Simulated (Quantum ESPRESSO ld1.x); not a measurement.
All-electron atom: Cf LXI in [Kr] 4d2. Method: scalar-relativistic Kohn-Sham, revPBE, spin-unpolarised, spherical densities, point nucleus; computed with ld1.x of Quantum ESPRESSO 7.5.

Normalised radial functions P(r) = r R(r), r in bohr:

r	2p	3d	5p
0.001813	0.1275	0.0007	0.0281
0.00264	0.2283	0.0018	0.0502
0.003876	0.4097	0.0050	0.0898
0.005645	0.7128	0.0133	0.1552
0.008222	1.2028	0.0348	0.2584
0.01207	1.9512	0.0906	0.4084
0.01758	2.9042	0.2208	0.5758
0.02581	3.8786	0.5116	0.6750
0.03759	4.3493	1.0514	0.5226
0.05475	3.8240	1.8649	-0.0317
0.08038	2.3342	2.6983	-0.7632
0.1171	0.8653	2.8757	-0.7291
0.1719	0.1485	1.9956	0.5657
0.2503	0.0092	0.7694	1.1120
0.3646	0.0001	0.1273	-0.7782
0.5353	0.0000	0.0057	-1.7633
0.7796	0.0000	0.0000	-0.5580
1.135	0.0000	0.0000	-0.0306

2p: eigenvalue -24556 eV, 0 radial nodes, <r> = 0.0493 bohr, 90 % of the charge inside 0.0808 bohr. 3d: eigenvalue -7668.6 eV, 0 radial nodes, <r> = 0.125 bohr, 90 % of the charge inside 0.193 bohr. 5p (empty): eigenvalue -2513.5 eV, 3 radial nodes at r = 0.0539, 0.149, 0.322 bohr, <r> = 0.478 bohr, 90 % of the charge inside 0.665 bohr.

Time and hardware: the calculation behind this took 0.74 s of wall time on one thread of Intel Xeon at 2.6 GHz. The host was shared with other jobs, which can slow a run.
